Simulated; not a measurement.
# Nudged elastic band run: GeH5

Input:

```yaml
crystal:
  periodic: [false, false, false]
  atoms:
    - { symbol: Ge, position_ang: [0.000344, 0.0, -0.07227] }
    - { symbol: H, position_ang: [0.00016, 0.0, 1.486746] }
    - { symbol: H, position_ang: [1.461106, 0.0, -0.586592] }
    - { symbol: H, position_ang: [-0.729973, 1.264998, -0.586835] }
    - { symbol: H, position_ang: [-0.729973, -1.264998, -0.586835] }
    - { symbol: H, position_ang: [-6.5e-05, 0.0, 3.357185] }
magnetization:
  spin_polarized: true
  initial_magnetization: 1
basis:
  gaussian: { orbitals: def2-SVP }
hamiltonian:
  xc: pbe
neb:
  order_check: false
  images: 5
  f_tol: 0.05
  max_iterations: 60
  final_atoms:
    - { symbol: Ge, position_ang: [0.00057161, 0.0, -0.50205801] }
    - { symbol: H, position_ang: [-6.199e-05, 0.0, 2.84375401] }
    - { symbol: H, position_ang: [1.48010851, 0.0, -0.98172023] }
    - { symbol: H, position_ang: [-0.73934448, 1.281393, -0.98129289] }
    - { symbol: H, position_ang: [-0.73934448, -1.281393, -0.98129289] }
    - { symbol: H, position_ang: [-0.00033017, 0.0, 3.61400901] }
  initial_path:
    images:
      - { positions_ang: [[0.000344, 0.0, -0.07227], [0.00016, 0.0, 1.486746], [1.461106, 0.0, -0.586592], [-0.729973, 1.264998, -0.586835], [-0.729973, -1.264998, -0.586835], [-6.5e-05, 0.0, 3.357185]] }
      - { positions_ang: [[0.0002282, 0.0, -0.04818005], [0.00010941, 0.0, 1.59116395], [1.46126842, 0.0, -0.56313121], [-0.72998425, 1.264932, -0.56328848], [-0.72998425, -1.264932, -0.56328848], [-3.852e-05, 0.0, 3.15812328]] }
      - { positions_ang: [[0.00011239, 0.0, -0.02409011], [5.882e-05, 0.0, 1.69558189], [1.46143083, 0.0, -0.53967041], [-0.7299955, 1.264866, -0.53974196], [-0.7299955, -1.264866, -0.53974196], [-1.204e-05, 0.0, 2.95906156]] }
      - { positions_ang: [[-3.41e-06, 0.0, -1.6e-07], [8.23e-06, 0.0, 1.79999984], [1.46159325, 0.0, -0.51620962], [-0.73000675, 1.2648, -0.51619544], [-0.73000675, -1.2648, -0.51619544], [1.444e-05, 0.0, 2.75999984]] }
      - { positions_ang: [[0.00018826, 0.0, -0.16735278], [-1.518e-05, 0.0, 2.14791789], [1.467765, 0.0, -0.67137983], [-0.73311933, 1.270331, -0.67122792], [-0.73311933, -1.270331, -0.67122792], [-0.00010043, 0.0, 3.04466956]] }
      - { positions_ang: [[0.00037993, 0.0, -0.33470539], [-3.858e-05, 0.0, 2.49583595], [1.47393676, 0.0, -0.82655003], [-0.7362319, 1.275862, -0.82626041], [-0.7362319, -1.275862, -0.82626041], [-0.0002153, 0.0, 3.32933929]] }
      - { positions_ang: [[0.00057161, 0.0, -0.50205801], [-6.199e-05, 0.0, 2.84375401], [1.48010851, 0.0, -0.98172023], [-0.73934448, 1.281393, -0.98129289], [-0.73934448, -1.281393, -0.98129289], [-0.00033017, 0.0, 3.61400901]] }
```

Run as:

```bash
$ dft run input.yaml --threads 1 --pin off --max-ram 2048MiB --backend cpu --events-out ev --progress --plain --runs-dir out
```

Output, in part (warnings, iteration lines, the closing report on the highest movable image, with atoms numbered from 0):

```
NEB end point (image 0): max|allowed force component| = 2.084e-2 eV/Å (the criterion of neb.relax_end_points is 1.000e-2)
NEB end point (image 6): max|allowed force component| = 3.236e-3 eV/Å (the criterion of neb.relax_end_points is 1.000e-2)
NEB iter   1: max|band force component| = 2.223e0 eV/Å  barrier→ = 0.0147 eV  barrier← = 0.7587 eV  Δτ_max = 0.2000 Å  (188 SCF iters)
NEB iter   2: max|band force component| = 1.687e0 eV/Å  barrier→ = 0.0000 eV  barrier← = 0.7440 eV  Δτ_max = 0.1998 Å  (137 SCF iters)
NEB iter   3: max|band force component| = 1.725e1 eV/Å  barrier→ = 0.9085 eV  barrier← = 1.6525 eV  Δτ_max = 0.0997 Å  (136 SCF iters)
NEB iter   4: max|band force component| = 2.978e0 eV/Å  barrier→ = 0.0000 eV  barrier← = 0.7440 eV  Δτ_max = 0.1316 Å  (130 SCF iters)
NEB iter   5: max|band force component| = 1.210e0 eV/Å  barrier→ = 0.0000 eV  barrier← = 0.7440 eV  Δτ_max = 0.0305 Å  (134 SCF iters)
NEB iter   6: max|band force component| = 3.007e-1 eV/Å  barrier→ = -0.0304 eV  barrier← = 0.7136 eV  CI = image 1  Δτ_max = 0.1037 Å  (113 SCF iters)
NEB iter   7: max|band force component| = 1.925e-1 eV/Å  barrier→ = -0.0037 eV  barrier← = 0.7402 eV  CI = image 1  Δτ_max = 0.0724 Å  (130 SCF iters)
NEB iter   8: max|band force component| = 7.263e-2 eV/Å  barrier→ = 0.0000 eV  barrier← = 0.7440 eV  CI = image 1  Δτ_max = 0.0309 Å  (117 SCF iters)
NEB iter   9: max|band force component| = 3.526e-2 eV/Å  barrier→ = 0.0008 eV  barrier← = 0.7448 eV  CI = image 1  Δτ_max = 0.0000 Å  (259 SCF iters)
Total energy: -56580.37999768 eV, -2079.2906133558 hartree
Atom 0 at     0.000337    -0.000000    -0.048802 Å, force    -0.000142     0.000000    -0.012957 eV/Å
Atom 1 at     0.000149    -0.000000     1.519730 Å, force     0.000016     0.000000     0.026793 eV/Å
Atom 2 at     1.462039     0.000000    -0.560850 Å, force    -0.001133     0.000000     0.000984 eV/Å
Atom 3 at    -0.730442     1.265820    -0.561098 Å, force     0.000630    -0.001066     0.001016 eV/Å
Atom 4 at    -0.730442    -1.265820    -0.561098 Å, force     0.000630     0.001066     0.001016 eV/Å
Atom 5 at    -0.000041     0.000000     3.223517 Å, force    -0.000001     0.000000    -0.016852 eV/Å
Dipole moment:     0.000012     0.000000    -0.042609 e Å
```

The forces met the threshold. The top lies less than 8 meV above the higher end, about what the thresholds resolve: that end is a shoulder or a very shallow well. A vibrational analysis at the climbing image gives one clearly imaginary mode, 343i cm⁻¹: a first-order saddle point.

Final band (atoms are numbered from 1 in the order of the input):

| image | path coordinate (Å) | energy (kcal/mol) | Ge1–H2 (Å) | H2–H6 (Å) |
| --- | --- | --- | --- | --- |
| 0 | 0.00 | 0.0 | 1.56 | 1.87 |
| 1 | 0.15 | 0.0 | 1.57 | 1.70 |
| 2 | 0.56 | -3.8 | 1.78 | 1.13 |
| 3 | 0.97 | -14.9 | 2.28 | 0.79 |
| 4 | 1.38 | -16.5 | 2.64 | 0.78 |
| 5 | 1.79 | -17.0 | 2.99 | 0.77 |
| 6 | 2.20 | -17.2 | 3.35 | 0.77 |

Run time: 120 s on 1 thread of Arm Neoverse N1, on a shared host, peak memory 0.11 GiB.
